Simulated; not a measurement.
Consider the formal exchange of groups at a Ge–C bond: `[AlH2][CH]([AlH2])[GeH3]` + `CBC` → `C[B](C)[GeH3]` + `[AlH2][CH2][AlH2]`.

Program: an electronic-structure code. Geometries: PBE0-D4/def2-TZVP. ΔE: electronic, gas phase. CBS: MP2 limit from def2 TZ/QZ plus the TZ coupled-cluster correction, frozen cores. DFT in def2-TZVPP. For Ge outer-core shells are correlated without core-valence functions, which leaves a few kJ/mol of doubt a bond. Scalar relativity is left out up to krypton.

| level | ΔE (kcal/mol) |
| --- | --- |
| PBE0-D4 | 1.2 |
| CAM-B3LYP-D4 | 1.4 |
| BLYP | -0.6 |
| LC-ωPBE | 1.5 |
| HF/def2-SVP | 3.6 |
| SCS-MP2/def2-TZVPP | 4.3 |
| SCS-MP2/def2-QZVPP | 4.3 |
| MP2/CBS(def2) | 4.1 |

Problem. What does CCSD(T)/CBS give? (Estimate.)

Solution. The calculation gave: +2.9 kcal/mol. The listed levels differ from it by -1.7, -1.5, -3.5, -1.4, 0.7, 1.4, 1.4, 1.2 kcal/mol.

Largest T1 diagnostic among the species: 0.011.

The D4 term adds +0.8 kcal/mol with B3LYP and +0.4 kcal/mol with PBE0; it sums over pairs of atoms, weighted by their polarisabilities, and B3LYP, whose exchange is more repulsive, gets the larger term. Leaving LDA and LC-ωPBE aside and taking each functional with its dispersion term where it has one, the values, not all of them listed here, spread over 3.0 kcal/mol, from revPBE-D4 to BHLYP-D4. From BLYP to BHLYP (50 % exact exchange), in def2-TZVPP and without D4, ΔE moves by +2.5 kcal/mol.

B3LYP here is the variant with VWN-RPA as its local correlation; programs differ in this.

CCSD(T)/CBS has its own doubt, a few kJ/mol and more with outer-core shells, so smaller differences from it don't rank the levels.

Wall times of runs on species here (9 to 13 atoms): revPBE-D4/def2-TZVPP single point (4 runs), 1.2 to 2.7 s each; BHLYP-D4/def2-TZVPP single point (4 runs), 1.9 to 3.6 s each; B3LYP-D4/def2-TZVPP single point (4 runs), 3.2 to 4.4 s each; PBE0-D4/def2-TZVP vibrational analysis (4 runs), 80 s to 2.8 min each. They ran on 2 to 4 threads of AMD EPYC 9R45 or Arm Neoverse V2 (where recorded). Some hosts were shared, so the times are rough. The program was a development build.
